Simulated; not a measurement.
Reactions of CH$_{5}$ClFNSi, SMILES `NC(F)[SiH2]Cl`.

Gas-phase electronic energies from the program, PBE0-D4/def2-TZVP geometries. CBS: MP2 limit from def2 TZ/QZ plus the TZ coupled-cluster correction, frozen cores. This one scheme is used for every species. DFT in def2-TZVPP. One conformer a species, not always the lowest.

```csv
reaction,HF/CBS(def2) (eV),CCSD/CBS(def2) (eV),r2SCAN-D4 (eV),PBE0-D4 (eV)
`NC(F)[SiH2]Cl` + `OCF` → `NC(F)OCF` + `[SiH3]Cl`,-0.10,0.11,0.08,0.13
`NC(F)[SiH2]Cl` + `O[SiH2]O` → `O[SiH2]O[SiH2]Cl` + `NCF`,-1.78,-1.54,-1.46,-1.41
`NC(F)[SiH2]Cl` + `C=C[SiH](N)Cl` → `C=C[SiH](Cl)N[SiH2]Cl` + `NCF`,-1.06,-0.96,-0.89,-0.89
`NC(F)[SiH2]Cl` + `C=N` → `C=N[SiH2]Cl` + `NCF`,-0.94,-0.79,-0.77,-0.75
`NC(F)[SiH2]Cl` + `OCS` → `NC(F)OCS` + `[SiH3]Cl`,-0.16,0.04,0.00,0.04
`NC(F)[SiH2]Cl` + `[SiH3]N[SiH2]Cl` → `[SiH3]N([SiH2]Cl)[SiH2]Cl` + `NCF`,-0.86,-0.89,-0.83,-0.84
`NC(F)[SiH2]Cl` + CH₃NH₂ → `CN[SiH2]Cl` + `NCF`,-1.09,-0.97,-0.92,-0.91
```

Give the CCSD(T)/CBS values in the same order. (Estimate.)

The program gave: 0.12, -1.50, -0.94, -0.77, 0.04, -0.90, -0.95 eV.

Largest T1 diagnostic: 0.012, for `C=N[SiH2]Cl`.

Wall-clock times of runs on species here: PBE0-D4/def2-TZVP vibrational analysis (13 runs), 11 s to 2.9 min each. They ran on 2 to 4 threads of various Arm Neoverse and Intel Xeon processors (where recorded). Some shared hosts; development build.
